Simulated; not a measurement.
Born–Oppenheimer molecular dynamics of ClH3O3Si (8 atoms, charge 0, multiplicity 1). It starts from a relaxed structure.

Theory: RKS PBE/STO-3G.

- ensemble: NVT, Langevin thermostat
- time step: 0.25 fs
- steps asked: 166
- set temperature: 500 K
- friction: 0.001 /fs
- seed: 19713

First frame:

```xyz
8
Properties=species:S:1:pos:R:3
Si -0.044 -0.052 -0.115
Cl -0.107 -0.094 2.052
O 1.545 0.039 -0.721
H 1.967 -0.864 -0.452
O -0.705 1.379 -0.761
H -1.708 1.321 -0.522
O -0.884 -1.474 -0.586
H -1.156 -1.904 0.312
```

Task: What does the run give?

Result: The run went to its last step.

```
steps done                                               : 166
time covered                                             : 41.5 fs
mean temperature over the second half                    : 222 K
spread of the potential energy over the second half      : 4.7 meV per atom
mean potential energy of the second half above the start : 31.3 meV per atom
```

The mean temperature of the second half is 56 % below the set value. A run of 0.042 ps of so small a system gives no equilibrium averages. Limits of this set-up: minimal basis.

Task: What happens to the structure?

Result: The same pairs are bonded in the first frame and the last. Pairs count as bonded within 1.25 times the sum of covalent radii (0.12 Å more for H–H). Another seed would give other details.

Task: How do temperature and energy run in time?

Result: 
```
time (fs)  T (K)  potential energy less start (eV)
        0    438                             0.000
        2    357                             0.104
        4    400                             0.054
        6    327                             0.125
        8    306                             0.141
       10    340                             0.108
       12    265                             0.183
       14    365                             0.098
       16    247                             0.213
       18    286                             0.157
       20    220                             0.229
       22    219                             0.227
       24    237                             0.215
       26    189                             0.270
       28    281                             0.188
       30    184                             0.294
       32    245                             0.228
       34    174                             0.304
       36    217                             0.271
       38    237                             0.256
       40    222                             0.275
```

Run time: 4.7 min on 1 thread of Arm Neoverse V1, on a shared host, peak memory 0.09 GiB.
